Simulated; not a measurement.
The protactinium ion Pa3+, 88 electrons, occupied as [Hg] 5f2 6p5 7s1 (not the ground configuration).

Method: Dirac Kohn-Sham, BP86, spin-unpolarised, spherical densities, point nucleus; open shells fill j = l - 1/2 first; computed with a radial shooting solver on a logarithmic mesh with Libxc functionals.

Energy parts (eV):
part                       energy
total                  -742943.99
kinetic                 906460.01
electron-nucleus      -1911940.13
Hartree                 275355.36
exchange-correlation    -12819.23

Orbitals (lengths in bohr, moments of r in powers of bohr; <r^-3> diverges for s and p1/2):
| orbital | occ. | eigenvalue (eV) | <1/r> | <r^-3> |
|---|---|---|---|---|
| 1s1/2 | 2 | -112832.4 | 120.7 | - |
| 2s1/2 | 2 | -21004.99 | 30.42 | - |
| 2p1/2 | 2 | -20243.83 | 30.30 | - |
| 2p3/2 | 4 | -16615.01 | 22.50 | 33960 |
| 3s1/2 | 2 | -5301.075 | 11.07 | - |
| 3p1/2 | 2 | -4956.154 | 10.96 | - |
| 3p3/2 | 4 | -4122.493 | 8.903 | 8383 |
| 3d3/2 | 4 | -3575.893 | 8.806 | 1490 |
| 3d5/2 | 6 | -3405.903 | 8.386 | 1154 |
| 4s1/2 | 2 | -1360.001 | 4.739 | - |
| 4p1/2 | 2 | -1205.316 | 4.624 | - |
| 4p3/2 | 4 | -989.2334 | 3.916 | 2196 |
| 4d3/2 | 4 | -742.7618 | 3.735 | 364.8 |
| 4d5/2 | 6 | -702.9329 | 3.588 | 275.1 |
| 4f5/2 | 6 | -379.4258 | 3.315 | 67.25 |
| 4f7/2 | 8 | -369.1591 | 3.260 | 63.02 |
| 5s1/2 | 2 | -319.6631 | 2.091 | - |
| 5p1/2 | 2 | -260.2898 | 1.977 | - |
| 5p3/2 | 4 | -210.0007 | 1.716 | 508.9 |
| 5d3/2 | 4 | -123.3704 | 1.492 | 69.12 |
| 5d5/2 | 6 | -115.9581 | 1.437 | 51.40 |
| 6s1/2 | 2 | -71.2700 | 0.8898 | - |
| 6p1/2 | 2 | -53.9279 | 0.7934 | - |
| 6p3/2 | 3 | -45.1699 | 0.6929 | 86.91 |
| 5f5/2 | 2 | -28.1688 | 0.9176 | 5.458 |
| 5f7/2 | 0 | -27.3814 | 0.8974 | 5.008 |
| 7s1/2 | 1 | -23.2208 | 0.3928 | - |

The highest occupied level is 7s1/2 at -23.221 eV. The configuration is held as typed, so some empty levels lie below it. The density falls to 0.001 e/bohr^3 at r = 4.28 bohr.

Cost: the calculation behind this took 0.3 s of wall time on one thread (processor not recorded).
